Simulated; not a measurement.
Ideal-gas functions of CH₃BBrFSi, SMILES `FB1C[SiH]1Br` at 400 K and 1 bar, from a frequency run at PBE0-D4/def2-TZVP.

Molar mass 152.83 g/mol, point group C1 (symmetry number 1), electronic degeneracy 1, moments of inertia 91.7, 446.605, 497.069 u Å². Harmonic wavenumbers (cm⁻¹, unscaled): 81, 149, 253, 338, 390, 468, 532, 627, 678, 720, 805, 883, 1019, 1343, 1490, 2249, 3068, 3165.

Use S(trans) = R[1.5 ln M + 2.5 ln T − 1.1517]; rotational temperatures θ = 24.2544 K / I; S(rot) = R[ln(√π/σ · √(T³/θAθBθC)) + 1.5]; for each mode x = 1.438777 ν̃/T, S = R[x/(eˣ − 1) − ln(1 − e⁻ˣ)] and H = RT x/(eˣ − 1); 1 cm⁻¹ = 0.0119627 kJ/mol; R = 8.31446 J/(mol·K).

**Question.** By hand: the entropy, in J/(mol·K).

**Answer.** Translation 177.7. Rotation: θ = 0.2645, 0.0543, 0.0488 K, giving 122.1. Vibration, mode by mode: 18.60, 13.60, 9.38, 7.18, 6.15, 4.90, 4.08, 3.12, 2.70, 2.40, 1.88, 1.51, 1.02, 0.39, 0.25, 0.02, 0.00, 0.00, in all 77.2. Electronic 0.0. Sum 377.0 J/(mol·K).

**Question.** By hand: H − E and G − E in kJ/mol, counted from the electronic energy.

**Answer.** Zero-point energy ½ × 18258 × 0.0119627 = 109.2; thermal vibration 16.9; translation, rotation and pV give 4 RT = 13.3. H − E = 139.4 kJ/mol, and G − E = 139.4 − 400 × 377.0/1000 = -11.4 kJ/mol.

Vibration gives 20 % of the entropy, 32.2 J/(mol·K) of it from the modes under 150 cm⁻¹: soft modes count most, and the harmonic formula is weakest for them. The sum counts one conformer and one mirror image; others add a mixing term.

Wall-clock times of runs on this molecule (8 atoms): PBE0-D4/def2-TZVP relaxation, 37 s; PBE0-D4/def2-TZVP vibrational analysis, 2.6 min. They ran on 4 threads of Arm Neoverse V1 (where recorded). Some hosts were shared, so the times are rough. The program was a development build.
